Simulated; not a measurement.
Gas-phase electronic energies from the program, PBE0-D4/def2-TZVP geometries. CCSD(T)/CBS adds triple-zeta CCSD(T) − MP2 to the extrapolated MP2 energy (def2 sets, frozen cores). This one scheme is used for every species. DFT in def2-TZVPP. B3LYP here is the variant with VWN-RPA as its local correlation; programs differ in this. Each species was taken in one conformer, which may not be the lowest.

Reaction (ligand exchange at a B–O bond): `CB(C)OC=O` + `C=C=N` → `C=C=NB(C)C` + `O=CO`

| level | ΔE (kJ/mol) | difference from CCSD(T)/CBS |
| --- | --- | --- |
| PBE-D4 | -21.9 | -16.2 |
| r2SCAN-D4 | -14.1 | -8.4 |
| PBE0-D4 | -16.8 | -11.1 |
| B3LYP-D4 | -13.8 | -8.1 |
| ωB97X-V | -3.1 | 2.6 |
| ωB97M-V | -3.9 | 1.8 |
| B2PLYP | -12.3 | -6.6 |
| PBE | -22.6 | -16.9 |
| r2SCAN | -14.1 | -8.4 |
| PBE0 | -17.4 | -11.7 |
| B3LYP | -15.1 | -9.4 |
| HF/def2-TZVPP | 1.4 | 7.1 |
| MP2/def2-TZVPP | -12.7 | -7.0 |
| SCS-MP2/def2-TZVPP | -8.1 | -2.4 |
| CCSD/def2-TZVPP | -2.9 | 2.8 |
| CCSD(T)/def2-TZVPP | -4.6 | 1.1 |
| HF/def2-QZVPP | 1.9 | 7.6 |
| MP2/def2-QZVPP | -13.2 | -7.5 |
| SCS-MP2/def2-QZVPP | -8.5 | -2.8 |
| HF/CBS(def2) | 1.9 | 7.6 |
| MP2/CBS(def2) | -13.8 | -8.1 |
| CCSD/CBS(def2) | -4.0 | 1.7 |
| CCSD(T)/CBS | -5.7 | 0 |

Largest T1 diagnostic among the species: 0.016.

In def2-TZVPP, CCSD(T) changes the Hartree–Fock value by −6.0 kJ/mol (the triples alone add −1.7 kJ/mol) and MP2 changes it by −14.1 kJ/mol. From PBE to PBE0 (25 % exact exchange), in def2-TZVPP and without D4, ΔE moves by +5.3 kJ/mol.

CCSD(T)/CBS has its own doubt, a few kJ/mol and more with outer-core shells, so smaller differences from it don't rank the levels.

Wall times of runs on species here (5 to 14 atoms): PBE-D4/def2-TZVPP single point (4 runs), 0.6 to 3.5 s each; r2SCAN-D4/def2-TZVPP single point (4 runs), 1.2 to 6 s each; PBE0-D4/def2-TZVP relaxation (4 runs), 7.5 to 57 s each; CCSD(T)/def2-QZVPP single point (2 runs), 54 s to 8 min each. They ran on 2 to 4 threads of various AMD EPYC and Arm Neoverse processors. The hosts were shared, so the times are rough. The program was a development build.
